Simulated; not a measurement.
BiF2 (SMILES [F][Bi][F]), doublet, at a GFN2-xTB geometry (such geometries of metal compounds can be far from the true shape) (the spin is typed, not shown lowest) (core potentials on Bi); the program with HF/def2-SVP.

Starting point, a job that works:

Input for the program:
Input:
```yaml
crystal:
  periodic: [false, false, false]
  atoms:
    - {symbol: Bi, position_ang: [0.21676949, 0.09744039, 0.08784468]}
    - {symbol: F, position_ang: [-1.13429517, 0.71672105, -1.36595467]}
    - {symbol: F, position_ang: [-0.86480123, -1.61533800, 0.55583154]}
basis:
  gaussian:
    orbitals: def2-SVP
hamiltonian:
  xc: hf
magnetization: {spin_polarized: true, initial_magnetization: 1}
```

It converges to -412.28410 Eh.

Edit:
```diff
   xc: hf
-magnetization: {spin_polarized: true, initial_magnetization: 1}
```

Question: What does the program do after this edit?

Answer: The magnetization block was left out for an open shell. The run ends without an error, but with the result of another method (restricted open-shell): -412.28114 Eh against -412.28410 Eh for the correct input (1.85 kcal/mol). Signs: <S^2> 0.75 in place of 0.76.

Edit:
```diff
   atoms:
-    - {symbol: Bi, position_ang: [0.21676949, 0.09744039, 0.08784468]}
+    - {symbol: Bi, position: [0.21676949, 0.09744039, 0.08784468]}
```

Question: What happens when this is run?

Answer: position was typed without its unit. The program stops before any SCF cycle: `Error: invalid value for 'crystal.atoms': an atom of a molecule in open space has symbol and position_ang alone`.

Edit:
```diff
 magnetization: {spin_polarized: true, initial_magnetization: 1}
+kpoints:
+  mp_grid: {grid: [1, 1, 1]}
```

Question: What does the program do after this edit?

Answer: A plane-wave key was typed in a Gaussian-basis run. The program stops before any SCF cycle: `Error: invalid value for 'basis.gaussian': such a run doesn't read kpoints; remove what it names`.

Edit:
```diff
 magnetization: {spin_polarized: true, initial_magnetization: 1}
+accuracy: tight
```

Question: What happens when this is run?

Answer: accuracy has a value that isn't offered. The program stops before any SCF cycle: `Error: YAML parse error: error: line 13 column 1: unknown variant 'tight', expected one of low, medium, high`.
